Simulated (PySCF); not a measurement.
# Finite-field polarisability of Bi- (bismuth, charge -1)

[Xe] 4f14 5d10 6s2 6p4, high-spin 3P determinant. Calculation: PySCF 2.14, in aug-cc-pVQZ-DK3 (10s9p7d4f2g, 118 functions); scalar relativity by spin-free X2C-1e. Frozen: [Xe] 4f14 5d10. Energy changes in a uniform field (μhartree):

```json
{"axis": "x", "F (au)": "0.0014", "HF": "-105.679", "MP2": "-112.638", "CCSD": "-112.960", "CCSD(T)": "-115.167"}
{"axis": "x", "F (au)": "0.0028", "HF": "-423.098", "MP2": "-451.015", "CCSD": "-452.330", "CCSD(T)": "-461.182"}
{"axis": "y", "F (au)": "0.00099", "HF": "-100.777", "MP2": "-89.892", "CCSD": "-98.355", "CCSD(T)": "-100.179"}
{"axis": "y", "F (au)": "0.00198", "HF": "-405.851", "MP2": "-354.648", "CCSD": "-393.972", "CCSD(T)": "-400.970"}
```

By symmetry the remaining axis equals x.

(1) Derive α along x at CCSD(T) from the two fields.

(2) And the mean polarisability at each level?

The polarisability of an anion needs two sets of diffuse s and p functions; this basis lacks them, so these values show the method and not the converged property.

Spin-orbit coupling is strong in this species (close to jj coupling), so the high-spin LS determinant is a model state, not a physical level.

## Answers

(1) With ΔE = −αF²/2 − γF⁴/24, α = −(16 ΔE(F) − ΔE(2F))/(6F²) = 117.5 bohr³.

(2) The components xx, yy, zz at CCSD(T) are 117.5, 204.4, 117.5, the third axis being equal by symmetry to one of the two computed. Means: HF 140.3, MP2 138.0, CCSD 143.7, CCSD(T) 146.4 bohr³.
